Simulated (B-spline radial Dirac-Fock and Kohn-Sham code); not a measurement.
# Diagram lines of Sg²⁸⁺

System: the Sg²⁸⁺ ion in the configuration [Xe] 4f14 5d10 (predicted ground configuration).

Input of the calculation (task.json; shells as n, l, electrons):

```json
{"items": [{
  "Z": 106,
  "q": 28,
  "cfg": [[1, 0, 2], [2, 0, 2], [2, 1, 6], [3, 0, 2], [3, 1, 6], [3, 2, 10], [4, 0, 2], [4, 1, 6], [4, 2, 10], [4, 3, 14], [5, 0, 2], [5, 1, 6], [5, 2, 10]],
  "A": 269,
  "rrms": 5.9666,
  "do": ["binding"]
}]}
```

Command: `python xray_run.py task.json out`

The computed values come from a radial B-spline solver: relaxed Dirac-Fock hole states (ΔSCF) with Breit and QED corrections and a finite nucleus. A line energy is the difference of two single-hole energies; the list is a selection of electric-dipole transitions between resolved j subshells. The model has no electron correlation.

```csv
line,energy (eV),wavelength (Å)
K-N3,163070.1,0.076031
K-N2,162533.5,0.076282
K-M3,158376.5,0.078284
K-M2,156482.7,0.079232
K-L3,140817.5,0.088046
K-L2,132949.5,0.093257
L1-O3,32540.3,0.38102
L2-O4,31664.4,0.39156
L1-N3,31153.6,0.39798
L1-N2,30616.9,0.40495
L2-N4,30468.8,0.40692
L2-N1,29358.8,0.42231
```
